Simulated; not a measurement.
Question: Th IV, configuration [Rn] 5f1 (the NIST ground configuration). Method: scalar-relativistic Kohn-Sham, BP86, spin-unpolarised, spherical densities, finite nucleus; Fermi nuclear charge, rms radius 5.7848 fm; computed with a radial shooting solver on a logarithmic mesh with Libxc functionals. Some entries of the table are withheld. Estimate them.

orbital,occ.,eigenvalue (Ry),<r^2> (bohr^2),r(max) (bohr)
1s,2,-8080.434,0.0002786,0.008453
2s,2,-1499.647,(1),0.04996
2p,6,-1256.165,0.003689,0.04242
3s,2,(2),0.02673,0.1412
3p,6,-308.8357,0.02842,0.1434
3d,10,-247.5671,0.02364,0.1171
4s,2,-95.72681,0.1242,0.3150
4p,6,-73.47035,0.1442,0.3355
4d,10,-50.31227,0.1581,0.3390
4f,14,-25.52130,0.1610,0.2963
5s,2,-22.10023,0.5440,0.6599
5p,6,-15.32092,0.6924,0.7327
5d,10,-8.01112,0.9871,0.8350
6s,2,-4.79222,2.656,1.419
6p,6,-3.15819,3.902,1.687
5f,1,-1.67498,3.004,1.166

Answer: 
(1) 2s <r^2> (bohr^2): 0.004173
(2) 3s eigenvalue (Ry): -376.8653

The calculation behind this needed 0.16 s (wall time) on one thread (processor not recorded).
